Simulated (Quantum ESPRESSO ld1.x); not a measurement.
Input (ld1.x (Quantum ESPRESSO 7.5)):

```
 &input
    atom='Lr',
    iswitch=1,
    rel=2,
    dft='PW91',
    config='[Hg] 5f5',
    rel_dist='energy',
    lsmall=.true.,
    prefix='ld1',
    max_out_wfc=37,
    file_charge='ld1.rho',
 /
```

Command: `OMP_NUM_THREADS=1 ld1.x < ld1.in > ld1.out`

Output (excerpt):

```
     Program LD1 v.7.5 starts

     --------------------------- All-electron run ----------------------------

     dirac relativistic calculation

     atomic number is103.00
     dft =PW91   lsd =0 sic =0 latt =0  beta=0.20 tr2=1.0E-14
     Exchange-correlation= PW91
                           (   1   4   2   2   0   0   0)
     mesh =2155 r(mesh) =  99.21319 a.u. xmin = -8.00 dx = 0.00800
     1 Ry =  13.60569312 eV, c = 137.03599908

     n l j   nl                  e(Ry)          e(Ha)          e(eV)
     Spin orbit split results
     1 0 0.5 1S 1( 2.00)    -11337.2844     -5668.6422   -154251.6130
     2 0 0.5 2S 1( 2.00)     -2237.9579     -1118.9789    -30448.9682
     2 1 0.5 2P 1( 2.00)     -2164.5913     -1082.2956    -29450.7645
     2 1 1.5 2P 1( 4.00)     -1661.3058      -830.6529    -22603.2163
     3 0 0.5 3S 1( 2.00)      -605.7108      -302.8554     -8241.1154
     3 1 0.5 3P 1( 2.00)      -572.7602      -286.3801     -7792.7991
     3 1 1.5 3P 1( 4.00)      -453.3549      -226.6774     -6168.2073
     4 0 0.5 4S 1( 2.00)      -184.7913       -92.3957     -2514.2144
     4 1 0.5 4P 1( 2.00)      -169.5534       -84.7767     -2306.8909
     4 1 1.5 4P 1( 4.00)      -136.6035       -68.3017     -1858.5849
     3 2 1.5 3D 1( 4.00)      -404.3865      -202.1932     -5501.9583
     3 2 2.5 3D 1( 6.00)      -382.0795      -191.0398     -5198.4565
     5 0 0.5 5S 1( 2.00)       -64.3711       -32.1856      -875.8137
     5 1 0.5 5P 1( 2.00)       -57.9325       -28.9663      -788.2122
     5 1 1.5 5P 1( 4.00)       -48.8166       -24.4083      -664.1835
     4 2 1.5 4D 1( 4.00)      -113.4348       -56.7174     -1543.3592
     4 2 2.5 4D 1( 6.00)      -107.7019       -53.8509     -1465.3589
     6 0 0.5 6S 1( 2.00)       -29.1498       -14.5749      -396.6037
     5 2 1.5 5D 1( 4.00)       -39.4298       -19.7149      -536.4695
     5 2 2.5 5D 1( 6.00)       -38.0048       -19.0024      -517.0810
     4 3 2.5 4F 1( 6.00)       -77.2279       -38.6139     -1050.7386
     4 3 3.5 4F 1( 8.00)       -75.6008       -37.8004     -1028.6014
     5 3 2.5 5F 1( 5.00)       -26.8747       -13.4374      -365.6494
     5 3 3.5 5F 1( 0.00)       -26.5603       -13.2802      -361.3719
     Averaged results
     1 0     1S 1( 2.00)    -11337.2844     -5668.6422   -154251.6130
     2 0     2S 1( 2.00)     -2237.9579     -1118.9789    -30448.9682
     2 1     2P 1( 6.00)     -1829.0676      -914.5338    -24885.7324
     3 0     3S 1( 2.00)      -605.7108      -302.8554     -8241.1154
     3 1     3P 1( 6.00)      -493.1566      -246.5783     -6709.7379
     4 0     4S 1( 2.00)      -184.7913       -92.3957     -2514.2144
     4 1     4P 1( 6.00)      -147.5868       -73.7934     -2008.0203
     3 2     3D 1(10.00)      -391.0023      -195.5011     -5319.8572
     5 0     5S 1( 2.00)       -64.3711       -32.1856      -875.8137
     5 1     5P 1( 6.00)       -51.8552       -25.9276      -705.5264
     4 2     4D 1(10.00)      -109.9951       -54.9975     -1496.5590
     6 0     6S 1( 2.00)       -29.1498       -14.5749      -396.6037
     5 2     5D 1(10.00)       -38.5748       -19.2874      -524.8364
     4 3     4F 1(14.00)       -76.2981       -38.1491     -1038.0888
     5 3     5F 1( 5.00)       -26.6951       -13.3475      -363.2051

     final scf error:  1.2E-15 reached in  42 iterations

     Etot =  -75367.006438 Ry,  -37683.503219 Ha,-1025420.361191 eV

     Ekin =  100311.596045 Ry,   50155.798023 Ha, 1364808.792470 eV
     Encl = -199592.591750 Ry,  -99796.295875 Ha,-2715595.552975 eV
     Eh   =   25078.050489 Ry,   12539.025244 Ha,  341204.259072 eV
     Exc  =   -1164.061222 Ry,    -582.030611 Ha,  -15837.859759 eV
```

Run on one thread of a shared host, so times are rough (Intel(R) Xeon(R) Processor @ 2.60GHz): 0.68 s of CPU time, 1.9 s wall, 42 iterations on 2155 mesh points.
